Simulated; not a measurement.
Frontier orbitals of CH6Al2O, SMILES `[CH3][Al]([OH])[AlH2]`.

Z-matrix (Å, degrees):
```
C
Al 1 1.951
H 1 1.093 2 111.5
H 1 1.095 2 111.3 3 120.7
H 1 1.095 2 111.3 3 -120.7
O 2 1.708 1 114.7 3 0.5
Al 2 2.604 1 125.3 3 -179.5
H 6 0.955 2 123.8 1 -179.8
H 7 1.598 2 122.4 1 -87.8
H 7 1.598 2 122.5 1 91.8
```

The species carries charge 0 and has multiplicity 1. All single points use the PBE0-D4/def2-TZVP geometry. It is one conformer, not always the lowest. Basis def2-TZVPP.

```
functional  HOMO (eV)  LUMO (eV)
     BHLYP      -7.62      -1.33
```

Task: Give HOMO and LUMO (eV) with LDA (SPW92), PBE, revPBE, BLYP, r2SCAN, B97M-V, PBE0, B3LYP, r2SCANh, r2SCAN0, HSE06 (plane-wave form), CAM-B3LYP, LC-ωPBE, ωB97X-V, ωB97M-V, HF. (Estimate.)

Result: Computed: 
```tsv
functional	HOMO	LUMO
LDA (SPW92)	-5.70	-3.07
PBE	-5.61	-2.85
revPBE	-5.57	-2.75
BLYP	-5.48	-2.70
r2SCAN	-5.83	-2.62
B97M-V	-5.87	-2.84
PBE0	-6.66	-2.12
B3LYP	-6.48	-2.29
r2SCANh	-6.21	-2.37
r2SCAN0	-6.80	-1.99
HSE06 (plane-wave form)	-6.27	-2.48
CAM-B3LYP	-7.90	-1.16
LC-ωPBE	-9.16	-0.13
ωB97X-V	-8.86	-0.23
ωB97M-V	-8.59	-0.51
HF	-9.09	0.56
```

B3LYP here is the variant with VWN-RPA as its local correlation; programs differ in this. LC-ωPBE has ω = 0.4 bohr⁻¹.

Wall-clock times of runs on this molecule (10 atoms): LC-wPBE/def2-TZVPP single point, 3.7 s; wB97X-V/def2-TZVPP single point, 12 s; wB97M-V/def2-TZVPP single point, 16 s; PBE0-D4/def2-TZVP relaxation, 3.6 min. They ran on 2 threads of Arm Neoverse V1. The hosts were shared, so the times are rough. The program was a development build.
